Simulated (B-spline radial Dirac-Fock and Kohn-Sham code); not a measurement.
**Diagram lines of Fm⁷¹⁺**

System: the Fm⁷¹⁺ ion, configuration [Ar] 3d10 4s1.

The run's input, task.json:

```json
{"items": [{
  "Z": 100,
  "q": 71,
  "cfg": [[1, 0, 2], [2, 0, 2], [2, 1, 6], [3, 0, 2], [3, 1, 6], [3, 2, 10], [4, 0, 1]],
  "A": 257,
  "rrms": 5.8852,
  "do": ["binding"]
}]}
```

Launch: `python xray_run.py task.json out`

Model: multi-electron Dirac-Fock with separately optimised hole states, Breit and Lamb-shift corrections added in first order. Program: an atomic code on a B-spline grid. A line energy is the difference of two single-hole energies; the list is a selection of electric-dipole transitions between resolved j subshells. No correlation.

```csv
line,energy (keV),wavelength (Å)
Kβ1 (K-M3),136.971,0.090518
Kβ3 (K-M2),135.526,0.091484
Kα1 (K-L3),121.189,0.10231
Kα2 (K-L2),115.379,0.10746
Lγ5 (L2-N1),25.676,0.48288
Lβ3 (L1-M3),22.506,0.55090
Lβ1 (L2-M4),22.178,0.55904
Lβ4 (L1-M2),21.060,0.58871
Lβ6 (L3-N1),19.865,0.62412
Lα1 (L3-M5),16.648,0.74474
Lα2 (L3-M4),16.368,0.75748
```

Values without a named source are computed, but for edge energies of neutral atoms, which are taken from tables.
